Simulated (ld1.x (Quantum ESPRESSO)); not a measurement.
# Nd (Z = 60): TM pseudisation with BLYP, non-relativistic reference atom.

```json
{
  "Element": "neodymium",
  "Generator": "ld1.x (Quantum ESPRESSO) 7.5",
  "Type": "norm-conserving Troullier–Martins (Kleinman–Bylander form)",
  "Functional": "BLYP",
  "Relativity": "non-relativistic",
  "Frozen core": "[Kr] 4d10",
  "Valence charge": "14",
  "Reference configuration": "4f3 5s2 5p6 5d1 6s2 6p0",
  "Partial waves": "5p (bound): rc 1.50 bohr; 5d (bound): rc 2.35 bohr; 4f (bound): rc 0.90 bohr; 5s (bound): rc 1.65 bohr",
  "Local potential": "the s channel",
  "Core correction": "Bessel-smoothed model core, default radius (core density twice the valence density)"
}
```

Occupied shells without a wave of their own: 6s. They enter only through the test configuration that unscreens the potential, and ld1.x also counts them in the model core charge.

**Question.** Estimate the cutoffs (Ry, on a coarse ladder) from which the occupation-weighted sum of valence levels, in a spherical-Bessel basis at the reference potential, stays within 10 and 1 mRy of its value at 400 Ry.

**Answer.** over 300 Ry and over 300 Ry.

**Question.** Does the potential have ghost states?

**Answer.** No extra level below or beside the all-electron valence levels (p, d, f, s tested).

**Question.** Which valence shell sets the plane-wave cutoff?

**Answer.** 4f: its level needs over 300 Ry to come within 1 mRy, against 70 Ry for 5s.

Its largest configuration-test error is -1106 meV (4f4 5s2 5p6 5d0 6s0 6p0), which is poor. 1 of 7 tests not solved or not reliable. Not counted: 4f4 5s2 5p6 5d0 6s0 6p2 (solver errors, printed error -8.6 eV).

ld1.x takes every shell without a wave as core, so the model core holds the 6s electrons as well and exchange and correlation see them twice. This cancels in the reference configuration, but the file is broken for other ones, and its errors say nothing about a proper core correction.

Run time: the run behind this took 2.5 s on one thread (processor not recorded).
